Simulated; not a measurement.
**Worked example: C3H10BN + C4H10S → C3H9BS + C4H11N**

Species: C3H10BN `CC(C)BN`, singlet; C4H10S (1-butanethiol) `CCCCS`, singlet; C3H9BS `CC(C)BS`, singlet; C4H11N (butylamine) `CCCCN`, singlet. The partners trade NH2 for SH: B–NH2 and C–SH bonds give way to B–SH and C–NH2.

Shapes, held fixed at every level: PBE0-D4/def2-TZVP. Flexible molecules stand in one conformer, not always the lowest. Programs: an electronic-structure code. Electronic energies: no zero-point or thermal term.

At CCSD(T)/CBS estimate; 1 Eh = 2625.50 kJ/mol:

| species | energy (Eh) |
| --- | --- |
| C3H10BN | -199.729546 |
| C4H10S | -556.013317 |
| C3H9BS | -542.178474 |
| C4H11N | -213.537667 |

Question: Work out ΔE of the reaction at this level.

Answer: 
1. Products less reactants: (-542.178474) + (-213.537667) − [(-199.729546) + (-556.013317)] = 0.026722 Eh = +70.2 kJ/mol.

Other levels give +67.0 (PBE0-D4/def2-TZVPP) to +71.5 kJ/mol (wB97M-V/def2-TZVPP). No measured value is set beside it here. The CBS estimate extrapolates MP2 from def2-TZVPP and def2-QZVPP and adds CCSD(T) − MP2 in the triple-zeta set, cores frozen.

Timing: 23 of the runs behind this (inputs of 14 to 16 atoms) took 1.9 s to 18 min of wall time each (median 10 s), on 4 threads of Arm Neoverse V1 or Intel Xeon 6975P-C. The hosts were shared, so the times are rough. The program was a development build.
